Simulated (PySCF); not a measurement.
CCl₂GaNO, singlet, at a GFN2-xTB geometry (such geometries of metal compounds can be far from the true shape), with bond 3-1 at 1.8 times its length.

PySCF was given this input:
```python
from pyscf import gto, scf, mcscf
import numpy

mol = gto.M(
    atom='''
Ga   -0.31058645    0.16975485   -0.17357427
Cl   -2.04976377   -0.93807999   -0.33124956
Cl    0.33735483    3.65165552   -1.32896000
N     1.08950948   -0.68522869    0.64438469
C     2.04804883   -1.17334413    1.16591723
O     2.96497859   -1.65610310    1.67107346
''',
    basis='sto-3g',
    verbose=4,
)

mf = scf.RHF(mol)
mf.kernel()
mc = mcscf.CASCI(mf, 4, 2)
mc.fix_spin_(ss=0.0)
mc.kernel()
occ = numpy.linalg.eigvalsh(mc.fcisolver.make_rdm1(mc.ci, mc.ncas, mc.nelecas))[::-1]
ss = mc.fcisolver.spin_square(mc.ci, mc.ncas, mc.nelecas)[0]
print('natural occupations', occ.round(4), ' <S^2>', round(ss, 4))
```

Question: Estimate the total energy that PySCF with CASCI(2,4)/STO-3G returns for this input.

Answer: -2975.0381 Eh

Question: Estimate the number of basis functions that CASCI(2,4)/STO-3G returns for this input.

Answer: 51

Question: Estimate the SCF-reference dipole moment that CASCI(2,4)/STO-3G returns for this input.

Answer: 5.74 D

Question: What SCF-reference HOMO-LUMO gap does CASCI(2,4)/STO-3G give?

Answer: 5.90 eV

Question: Predict the SCF-reference HOMO energy from CASCI(2,4)/STO-3G.

Answer: -6.43 eV
